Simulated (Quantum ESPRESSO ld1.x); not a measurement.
Values are calculated unless marked as measured or tabulated.
All-electron atom: Md XXXVII in [Kr] 4d10 4f14 5s2 5p3. Code: ld1.x of Quantum ESPRESSO 7.5. Model: Dirac Kohn-Sham, relativistic LDA (MacDonald-Vosko exchange, VWN5 correlation), spin-unpolarised, spherical densities, point nucleus; open shells fill j = l - 1/2 first.

Normalised radial functions P(r) = r R(r) (large component), r in bohr:

r	4f5/2	5p3/2
0.001831	0.0000	0.0154
0.002365	0.0000	0.0241
0.003079	0.0000	0.0380
0.003977	0.0000	0.0583
0.005179	0.0001	0.0895
0.00669	0.0002	0.1329
0.008711	0.0005	0.1947
0.01125	0.0012	0.2727
0.01465	0.0031	0.3678
0.01893	0.0072	0.4608
0.02465	0.0172	0.5268
0.03184	0.0389	0.5142
0.04146	0.0865	0.3645
0.05355	0.1786	0.0578
0.06973	0.3532	-0.3652
0.09007	0.6315	-0.6858
0.1173	1.0386	-0.6350
0.1515	1.4927	-0.0784
0.1973	1.8694	0.7146
0.2548	1.9588	1.0054
0.3318	1.6691	0.3183
0.4286	1.1222	-0.8940
0.5582	0.5446	-1.6180
0.721	0.1818	-1.3006
0.9388	0.0341	-0.5457
1.213	0.0034	-0.1184
1.579	0.0001	-0.0104

4f5/2: eigenvalue -1715.9 eV, 0 radial nodes, <r> = 0.288 bohr, 90 % of the charge inside 0.438 bohr. 5p3/2: eigenvalue -1261.6 eV, 3 radial nodes at r = 0.0556, 0.156, 0.356 bohr, <r> = 0.581 bohr, 90 % of the charge inside 0.811 bohr.

Cost: the calculation behind this needed 0.79 s on one thread of Intel Xeon at 2.6 GHz. The host was shared with other jobs, which can slow a run.
